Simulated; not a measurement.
A set of 12 reactions (ligand exchange), with CCSD(T)/CBS values in kJ/mol:

```csv
reaction,ΔE
`CB(Cl)B[SiH3]` + `C[SiH2][AlH][OH]` → `C[SiH2][AlH][O][SiH3]` + `BB(C)Cl`,-112.3
`[SiH3][Si@H]1O[C@@H]1Br` + `[SH][GeH3]` → `[SiH3][S][GeH3]` + `BrC1O[SiH2]1`,-58.8
`[SiH3][SiH2][SiH2][SiH2][GeH3]` + `CC(O)=S` → `CC(=S)[O][GeH3]` + `[SiH3][SiH2][SiH2][SiH3]`,29.9
`FC1([SiH3])O[SiH2]1` + `CB1CN1` → `CB1CN1[SiH3]` + `FC1O[SiH2]1`,-84.1
`O[Si]1([SiH3])[SiH2][SiH2]1` + `[OH][Sn][Cl]` → `[SiH3][O][Sn][Cl]` + `O[SiH]1[SiH2][SiH2]1`,-94.3
`[CH3][AlH][SnH3]` + `C#CO` → `C#C[O][AlH][CH3]` + `[SnH4]`,-115.2
`[SiH3]CBS` + `[OH][SnH2][Cl]` → `[SiH3][O][SnH2][Cl]` + `CBS`,-95.0
`C[CH2][AlH][SiH3]` + `[OH][Al]([F])[F]` → `[F][Al]([F])[O][SiH3]` + `C[CH2][AlH2]`,-98.2
`[SiH3][SiH2][SiH2][GeH2][SiH2][GeH3]` + CH₃OH → `CO[SiH3]` + `[SiH3][SiH2][GeH2][SiH2][GeH3]`,-75.6
`B[Se][SiH2]F` + `C[SiH2]N` → `C[SiH2]N[SiH2]F` + `B[SeH]`,-25.6
`CN([SiH2]O)[SiH2]Cl` + `N[SiH](O)O` → `O[SiH2]N[SiH](O)O` + `CN[SiH2]Cl`,-14.5
`C[N](C)[Ge][Cl]` + CH₃OH → `C[O][Ge][Cl]` + `CNC`,-7.9
```

Gas-phase electronic energies from the program, PBE0-D4/def2-TZVP geometries. CCSD(T)/CBS adds triple-zeta CCSD(T) − MP2 to the extrapolated MP2 energy (def2 sets, frozen cores). This one scheme is used for every species. DFT in def2-TZVPP. B3LYP here is the variant with VWN-RPA as its local correlation; programs differ in this. Elements past krypton have def2 core potentials. For Br, Ge, Se, Sn outer-core shells are correlated without core-valence functions, which leaves a few kJ/mol of doubt a bond. Scalar relativity is left out up to krypton. Each species was taken in one conformer, which may not be the lowest.

Q: Give the mean, mean absolute and largest difference (level minus CCSD(T)/CBS, kJ/mol) for: PBE-D4, r2SCAN-D4, B3LYP-D4, ωB97X-V, ωB97M-V, B2PLYP, PBE, r2SCAN, PBE0, MP2/def2-TZVPP, SCS-MP2/def2-TZVPP, HF/def2-QZVPP, MP2/def2-QZVPP, CCSD/CBS(def2). (Best estimate.)

A: Computed: 
```json
{"level": "PBE-D4", "mean": "14.5", "mean absolute": "15.3", "largest": "28.7"}
{"level": "r2SCAN-D4", "mean": "2.5", "mean absolute": "5.0", "largest": "9.0"}
{"level": "B3LYP-D4", "mean": "-1.9", "mean absolute": "2.8", "largest": "-9.2"}
{"level": "ωB97X-V", "mean": "-1.5", "mean absolute": "2.7", "largest": "-10.2"}
{"level": "ωB97M-V", "mean": "-2.5", "mean absolute": "3.4", "largest": "-9.0"}
{"level": "B2PLYP", "mean": "-5.5", "mean absolute": "5.8", "largest": "-11.1"}
{"level": "PBE", "mean": "13.1", "mean absolute": "15.2", "largest": "27.5"}
{"level": "r2SCAN", "mean": "2.1", "mean absolute": "4.8", "largest": "8.2"}
{"level": "PBE0", "mean": "8.0", "mean absolute": "9.9", "largest": "17.1"}
{"level": "MP2/def2-TZVPP", "mean": "-4.3", "mean absolute": "5.2", "largest": "-9.7"}
{"level": "SCS-MP2/def2-TZVPP", "mean": "-8.6", "mean absolute": "8.6", "largest": "-14.1"}
{"level": "HF/def2-QZVPP", "mean": "-23.3", "mean absolute": "23.3", "largest": "-38.6"}
{"level": "MP2/def2-QZVPP", "mean": "-4.1", "mean absolute": "5.2", "largest": "-9.3"}
{"level": "CCSD/CBS(def2)", "mean": "-2.8", "mean absolute": "2.8", "largest": "-6.1"}
```

The largest T1 diagnostic in the set is 0.017, for `CC(O)=S` (customary mark 0.02).

CCSD(T)/CBS is a level of theory with its own doubt, and the functionals carry their triple-zeta basis error, so these figures describe this set and don't rank the functionals.

Wall-clock times of runs on species here (4 to 20 atoms): PBE-D4/def2-TZVPP single point (47 runs), 0.5 to 12 s each on 2 to 6 threads, plus one NVIDIA H100 GPU for 5 of the runs; B3LYP-D4/def2-TZVPP single point (47 runs), 0.65 to 24 s each on 2 to 6 threads, plus one NVIDIA H100 GPU for 5 of the runs; wB97X-V/def2-TZVPP single point (47 runs), 1.1 to 31 s each on 2 to 6 threads, plus one NVIDIA H100 GPU for 5 of the runs; MP2/def2-QZVPP single point (41 runs), 4.7 to 69 s each on 2 to 6 threads, plus one NVIDIA H100 GPU for 5 of the runs; CCSD(T)/def2-QZVPP single point (6 runs), 3.9 s to 3.2 min each on 2 to 4 threads, plus one NVIDIA H100 GPU for 2 of the runs; PBE0-D4/def2-TZVP vibrational analysis (35 runs), 10 s to 8.3 min each on 2 to 4 threads, plus one NVIDIA H100 GPU for one of the runs. They ran on various AMD EPYC, Arm Neoverse and Intel Xeon processors (where recorded). Some hosts and some GPUs were shared, and the program was a development build.
